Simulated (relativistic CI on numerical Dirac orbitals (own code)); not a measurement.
Radial Dirac CI calculation of Au3+: levels, rates and radial parameters.

Command:

```sh
python run_levels.py task.json out
```

Input:

```
atom Au  Z=79  charge=3  electrons=76
nucleus A=197  rms_radius_fm=5.4371
hamiltonian dirac-coulomb  breit=on  qed=on  c_scale=1
orbitals kli  potential=per-configuration
slater_scale 0.85
correlation p86
mixing on
configurations
  [Xe] 4f14 5d8
  [Xe] 4f14 5d7 6s
  [Xe] 4f14 5d7 6p
  [Xe] 4f14 5d7 5f
  [Xe] 4f14 5d6 6s2
  [Xe] 4f14 5d7 6d
  [Xe] 4f14 5d6 6s 6p
  [Xe] 4f14 5d7 7s
  [Xe] 4f14 5d6 5f2
  [Xe] 4f14 5d7 7p
  [Xe] 4f14 5d7 8s
  [Xe] 4f14 5d7 7d
  [Kr] 4d10 4f14 5s2 5p5 5d9
  [Xe] 4f14 5d7 6f
  [Xe] 4f14 5d7 8p
  [Xe] 4f14 5d7 5g
  [Xe] 4f14 5d7 8d
  [Xe] 4f14 5d6 6s 7s
  [Xe] 4f14 5d6 5f 6s
  [Xe] 4f14 5d6 6p 7s
end
```

Hardware: one thread of Neoverse-V2, on a shared host. Rates were computed among at most 200 levels.

Question: How large is the problem, and how long does it take?

Answer: 5163 determinants at the lowest M give 5163 levels; 206 SCF iterations in all; about 5.7 s of CPU and 0.25 GiB at the peak.
